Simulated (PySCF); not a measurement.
C$_{2}$H$_{6}$NO, charge +1, singlet, geometry from GFN2-xTB.

Here is a job for PySCF.
```python
from pyscf import gto, scf, mcscf
import numpy

mol = gto.M(
    atom='''
O     0.318597    1.282346    0.055518
C     0.045989    0.030480   -0.005547
N     0.971309   -0.890866   -0.039247
C    -1.383354   -0.330034   -0.021039
H     0.728290   -1.872419   -0.084366
H    -1.960376    0.454212   -0.508311
H    -1.563605   -1.288230   -0.499661
H    -1.746483   -0.388630    1.008214
H     1.963033   -0.678155   -0.014999
H     1.255393    1.547845    0.089227
''',
    basis='6-31g*',
    charge=1,
    spin=0,
    verbose=4,
)

mf = scf.RHF(mol)
mf.kernel()
mc = mcscf.CASSCF(mf, 6, 6)
mc.fix_spin_(ss=0.0)
mc = mc.newton()
mc.kernel()
occ = numpy.linalg.eigvalsh(mc.fcisolver.make_rdm1(mc.ci, mc.ncas, mc.nelecas))[::-1]
ss = mc.fcisolver.spin_square(mc.ci, mc.ncas, mc.nelecas)[0]
print('natural occupations', occ.round(4), ' <S^2>', round(ss, 4))
```

Question: Estimate the SCF-reference Mulliken (on the basis functions themselves) charges in atom order that CASSCF(6,6)/6-31G* (PySCF) returns for this input.

Answer: O1 -0.65, C2 0.85, N3 -0.88, C4 -0.62, H5 0.48, H6 0.29, H7 0.25, H8 0.29, H9 0.46, H10 0.53

Question: Estimate the number of basis functions that CASSCF(6,6)/6-31G* returns for this input.

Answer: 68

Question: What natural occupations of the active orbitals does CASSCF(6,6)/6-31G* give?

Answer: 1.98, 1.98, 1.97, 0.03, 0.02, 0.02

Question: Estimate the nuclear repulsion energy that CASSCF(6,6)/6-31G* returns for this input.

Answer: 131.3688 Eh

Question: What is the computed SCF-reference HOMO-LUMO gap (CASSCF(6,6)/6-31G*)?

Answer: 17.15 eV

Question: Roughly what does it cost on one core?

Answer: about 13 core-seconds (a rough figure).
